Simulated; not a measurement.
Reactions of CH₇NOSn, SMILES `[NH2][SnH2][CH2]O`.

Gas-phase electronic energies from the program, PBE0-D4/def2-TZVP geometries. CCSD(T)/CBS adds triple-zeta CCSD(T) − MP2 to the extrapolated MP2 energy (def2 sets, frozen cores). This one scheme is used for every species, atoms too. For atomizations the MP2-based limit and the directly extrapolated one differ by several kJ/mol either way, and by 10 to 25 for some Ge, Se and Sn compounds, so smaller differences from it don't rank the levels. DFT in def2-TZVPP. Open shells (•) are unrestricted, without spin–orbit coupling. Spin–orbit coupling would lower the free atoms: a little for C, O; strongly for Sn. Elements past krypton have def2 core potentials. Bonds to Br, Sn are less sure, by a few kJ/mol each and by 10 to 20 or more in all where they break to atoms, as the def2 sets lack core-valence functions. Scalar relativity is left out up to krypton. One conformer a species, not always the lowest.

| reaction | MP2/CBS(def2) (kJ/mol) | PBE0-D4 (kJ/mol) | CCSD(T)/CBS(def2) (kJ/mol) |
| --- | --- | --- | --- |
| `[NH2][SnH2][CH2]O` + SiH₄ → `[NH2][SnH2][CH2][SiH3]` + H₂O | -139 | -120 | -128 |
| `[NH2][SnH2][CH2]O` → `C[O][SnH2][NH2]` | -63 | -54 | -61 |
| `[NH2][SnH2][CH2]O` + `COB(F)Br` → `C[O][SnH2][NH2]` + `OCB(F)Br` | 74 | 76 | 73 |
| `[NH2][SnH2][CH2]O` + NH₃ → `[NH2][SnH2][NH2]` + CH₃OH | -33 | -29 | -32 |
| `[NH2][SnH2][CH2]O` + HCl → `O[CH2][SnH2][Cl]` + NH₃ | -109 | -111 | -107 |
| `[NH2][SnH2][CH2]O` + HCl → `[NH2][SnH2][Cl]` + CH₃OH | -141 | -140 | -138 |
| `[NH2][SnH2][CH2]O` + H₂O → `O[CH2][SnH2][OH]` + NH₃ | -29 | -29 | -30 |
| `[NH2][SnH2][CH2]O` → C• + 7 H• + N• + O• + Sn• | 3520 | 3461 | 3509 |
| `[NH2][SnH2][CH2]O` + H₂ → `[NH2][SnH3]` + CH₃OH | -41 | -54 | -47 |
| `[NH2][SnH2][CH2]O` + HBr → `[NH2][SnH2][Br]` + CH₃OH | -150 | -146 | -146 |

Largest T1 diagnostic: 0.013, for `C[O][SnH2][NH2]`.

Wall-clock times of runs on species here (2 to 13 atoms): PBE0-D4/def2-TZVPP single point (18 runs), 0.05 to 4.2 s each on 2 to 4 threads; PBE0-D4/def2-TZVP relaxation (18 runs), 0.15 s to 3.1 min each on 2 to 4 threads; CCSD(T)/def2-TZVPP single point (18 runs), 0.1 s to 6 min each on 2 to 4 threads, plus one NVIDIA H100 GPU for one of the runs; PBE0-D4/def2-TZVP vibrational analysis (13 runs), 0.15 s to 2.3 min each on 2 to 4 threads. They ran on various AMD EPYC, Arm Neoverse and Intel Xeon processors (where recorded). Some hosts and some GPUs were shared, so the times are rough. The program was a development build.
